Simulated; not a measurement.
Reaction (substitution at a C–S bond): `BC([SiH3])S[SiH3]` + HBr → `BC([SiH3])Br` + `[SiH3]S`

Program: an electronic-structure code. Geometries: PBE0-D4/def2-TZVP. ΔE: electronic, gas phase. CCSD(T)/CBS is the MP2 limit (def2-TZVPP, def2-QZVPP) plus CCSD(T) − MP2 in def2-TZVPP, frozen cores. Functionals use def2-TZVPP. For Br outer-core shells are correlated without core-valence functions, which leaves a few kJ/mol of doubt a bond. Scalar relativity is left out up to krypton. One conformer a species, not always the lowest.

`BC([SiH3])S[SiH3]`:

Cartesian coordinates in Å:
```
B -0.136 -1.909 1.183
C 0.195 -0.650 0.377
Si -0.907 0.649 1.256
S -0.315 -0.699 -1.374
Si 0.821 0.905 -2.195
H 0.385 -2.060 2.250
H -0.967 -2.681 0.808
H 1.225 -0.303 0.505
H -0.431 0.894 2.643
H -2.308 0.162 1.289
H -0.828 1.908 0.478
H 2.259 0.723 -1.861
H 0.398 2.241 -1.700
H 0.610 0.818 -3.660
```

HBr:

Cartesian coordinates in Å:
```
Br 0.102 0.018 0.703
H -0.102 -0.018 -0.703
```

`BC([SiH3])Br`:

Z-matrix (Å, degrees):
```
C
Si 1 1.909
Br 1 1.953 2 105.4
B 1 1.529 2 106.7 3 -124.4
H 1 1.092 2 105.2 3 113.2
H 2 1.482 1 109.5 3 65.0
H 2 1.481 1 107.7 3 -55.2
H 2 1.487 1 109.5 3 -174.6
H 4 1.193 1 122.0 2 96.5
H 4 1.198 1 117.5 2 -78.6
```

`[SiH3]S`:

Cartesian coordinates in Å:
```
Si -0.216 -0.192 -0.442
S 0.166 1.240 1.098
H 1.022 -0.540 -1.184
H -1.180 0.474 -1.349
H -0.812 -1.437 0.105
H 1.021 0.454 1.772
```

CCSD(T)/CBS gives +0.04 eV.

(1) Another level gave -0.02 eV. Which?
A. PBE-D4/def2-TZVPP
B. HF/def2-TZVPP
C. MP2/def2-TZVPP
D. B2PLYP/def2-TZVPP

Largest T1 diagnostic among the species: 0.013.

Answers

(1) D. B2PLYP -0.02, HF/def2-TZVPP -0.13, MP2/def2-TZVPP 0.04, PBE-D4 0.09 eV.

The D4 term adds +0.11 eV with B3LYP and +0.06 eV with PBE0; it sums over pairs of atoms, weighted by their polarisabilities, and B3LYP, whose exchange is more repulsive, gets the larger term. In def2-TZVPP, CCSD(T) changes the Hartree–Fock value by +0.15 eV (the triples alone add +0.03 eV) and MP2 changes it by +0.17 eV.

B3LYP here is the variant with VWN-RPA as its local correlation; programs differ in this.

CCSD(T)/CBS has its own doubt, a few kJ/mol and more with outer-core shells, so smaller differences from it don't rank the levels.

Wall times of runs on species here (2 to 14 atoms): PBE-D4/def2-TZVPP single point (4 runs), 0.55 to 4.5 s each on 2 to 4 threads; PBE0-D4/def2-TZVPP single point (4 runs), 0.5 to 6.5 s each on 2 to 4 threads; CCSD(T)/def2-QZVPP single point, 6.5 s on 2 threads; PBE0-D4/def2-TZVP relaxation (4 runs), 2.5 to 84 s each on 2 to 4 threads; MP2/def2-QZVPP single point (3 runs), 5.5 to 43 s each on 2 to 4 threads; CCSD(T)/def2-TZVPP single point (4 runs), 0.89 s to 17 min each on 2 to 4 threads. They ran on AMD EPYC 7R13 or Arm Neoverse V1 (where recorded). Some hosts were shared with other jobs. The program was a development build.
